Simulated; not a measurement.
Reaction (redistribution): `C=CC[NH][GeH3]` + `C=N[SiH2]Cl` → `C=[N][GeH3]` + `C=CCN[SiH2]Cl`

Calculated with an electronic-structure code (gas phase, PBE0-D4/def2-TZVP geometries, no zero-point term in ΔE). CCSD(T)/CBS is the MP2 limit (def2-TZVPP, def2-QZVPP) plus CCSD(T) − MP2 in def2-TZVPP, frozen cores. DFT in def2-TZVPP. For Ge outer-core shells are correlated without core-valence functions, which leaves a few kJ/mol of doubt a bond. Scalar relativity is left out up to krypton. One conformer a species, not always the lowest.

(1) Is it downhill or uphill in electronic energy at CCSD(T)/CBS, and by how much? (An estimate is asked.)

(2) What do these levels give: r2SCAN-D4, HF/def2-TZVPP, MP2/def2-TZVPP, CCSD/def2-TZVPP, MP2/def2-QZVPP, SCS-MP2/def2-QZVPP? (Best estimate.)

Largest T1 diagnostic among the species: 0.013.

Answers

(1) Computed: Downhill: ΔE = -13.9 kJ/mol.

(2) The calculation gave: r2SCAN-D4 -15.8, HF/def2-TZVPP -11.3, MP2/def2-TZVPP -14.6, CCSD/def2-TZVPP -14.7, MP2/def2-QZVPP -13.9, SCS-MP2/def2-QZVPP -13.3 kJ/mol.

In def2-TZVPP, CCSD(T) changes the Hartree–Fock value by −3.7 kJ/mol (the triples alone add −0.3 kJ/mol) and MP2 changes it by −3.3 kJ/mol.

Wall-clock times of runs on species here: PBE0-D4/def2-TZVP vibrational analysis (3 runs), 1.8 to 4.9 min each. They ran on 2 to 4 threads of various Arm Neoverse and Intel Xeon processors. Shared hosts; development build.
